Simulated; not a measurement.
Reaction (redistribution): `F[CH](F)[SnH2][SH]` + `C[SiH2]OP` → `[PH2][SnH2][SH]` + `C[SiH2]OC(F)F`

Program: an electronic-structure code. Geometries: PBE0-D4/def2-TZVP. ΔE: electronic, gas phase. CCSD(T)/CBS is the MP2 limit (def2-TZVPP, def2-QZVPP) plus CCSD(T) − MP2 in def2-TZVPP, frozen cores. Functionals use def2-TZVPP. B3LYP here is the variant with VWN-RPA as its local correlation; programs differ in this. def2 core potentials past Kr. For Sn outer-core shells are correlated without core-valence functions, which leaves a few kJ/mol of doubt a bond. Each species was taken in one conformer, which may not be the lowest.

| level | ΔE (kJ/mol) |
| --- | --- |
| ωB97M-V | -78.7 |
| B3LYP | -74.9 |
| HF/def2-QZVPP | -82.4 |
| CCSD/CBS(def2) | -78.2 |

Q: What does CCSD(T)/CBS give? (Estimate.)

A: Computed: -78.8 kJ/mol. The listed levels differ from it by 0.1, 3.9, -3.6, 0.6 kJ/mol.

Largest T1 diagnostic among the species: 0.013.

From PBE to PBE0 (25 % exact exchange), in def2-TZVPP and without D4, ΔE moves by −6.8 kJ/mol.

CCSD(T)/CBS has its own doubt, a few kJ/mol and more with outer-core shells, so smaller differences from it don't rank the levels.

Wall times of runs on species here (8 to 12 atoms): PBE0-D4/def2-TZVPP single point (4 runs), 2.6 to 5.5 s each; CCSD(T)/def2-TZVPP single point (4 runs), 78 s to 7.2 min each. They ran on 2 to 4 threads of various AMD EPYC and Arm Neoverse processors. The hosts were shared, so the times are rough. The program was a development build.
